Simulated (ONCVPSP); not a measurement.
Plane-wave convergence, ONCV potential for Gd (Z = 64)

Gd, optimised norm-conserving Vanderbilt (ONCV), made with ONCVPSP 4.0.1 (PBEsol, scalar-relativistic). Core [Kr] 4d10, reference 4f7 5s2 5p6 5d1 (charge +2). Waves: 5s: rc 1.50 bohr, ncon 4, nbas 8, qcut 5.4 1/bohr, 2 projectors, debl 3.7 Ha; 5p: rc 2.20 bohr, ncon 4, nbas 8, qcut 6.3 1/bohr, 2 projectors, debl 1.2 Ha; 5d: rc 3.25 bohr, ncon 3, nbas 8, qcut 5.8 1/bohr, 2 projectors, debl 3.9 Ha; 4f: rc 1.00 bohr, ncon 4, nbas 8, qcut 20.3 1/bohr, 2 projectors, debl 1 Ha. Local part: polynomial inside 1.00 bohr (lpopt 5, dvloc0 0 Ha). Core correction: none.

In the p channel the program set the typed energies aside and used -1.507, 0.250 Ha.

**Question.** For each optimised wave give the share of its norm inside rc, the residual kinetic energy above qcut (Ha) and the cutoffs (Ha) for errors of 10, 1, 0.1 and 0.01 mHa per electron.

**Answer.**

```json
{"wave": "5s", "norm inside rc": "0.686", "residual KE": "2.9e-03", "10 mHa": "12.4", "1 mHa": "27.2", "0.1 mHa": "73.8", "0.01 mHa": "88.2"}
{"wave": "s projector 2", "norm inside rc": "0.041", "residual KE": "1.9e-03", "10 mHa": "11.7", "1 mHa": "16.5", "0.1 mHa": "45.2", "0.01 mHa": "81.2"}
{"wave": "5p", "norm inside rc": "0.884", "residual KE": "4.4e-07", "10 mHa": "5.2", "1 mHa": "10.4", "0.1 mHa": "14.5", "0.01 mHa": "17.0"}
{"wave": "p projector 2", "norm inside rc": "0.071", "residual KE": "1.6e-06", "10 mHa": "4.8", "1 mHa": "9.6", "0.1 mHa": "15.0", "0.01 mHa": "17.9"}
{"wave": "5d", "norm inside rc": "0.840", "residual KE": "1.2e-10", "10 mHa": "6.0", "1 mHa": "8.1", "0.1 mHa": "10.0", "0.01 mHa": "11.6"}
{"wave": "d projector 2", "norm inside rc": "0.125", "residual KE": "2.3e-09", "10 mHa": "8.6", "1 mHa": "10.8", "0.1 mHa": "12.4", "0.01 mHa": "13.3"}
{"wave": "4f", "norm inside rc": "0.708", "residual KE": "5.8e-08", "10 mHa": "128.5", "1 mHa": "149.2", "0.1 mHa": "166.3", "0.01 mHa": "180.2"}
{"wave": "f projector 2", "norm inside rc": "0.033", "residual KE": "3.5e-09", "10 mHa": "98.9", "1 mHa": "126.6", "0.1 mHa": "148.7", "0.01 mHa": "166.6"}
```

The occupied waves need 149 Ha and 166 Ha for 1 and 0.1 mHa. Note: ghosts flagged at negative energy: s at -160.1 eV; GHOST(+) flagged for p at 45.1 eV, d at 275.9 eV. A true bound ghost makes a file unfit for plane-wave use.

Cost: the ONCVPSP run behind this took 8.7 s (wall time) on one thread (processor not recorded).
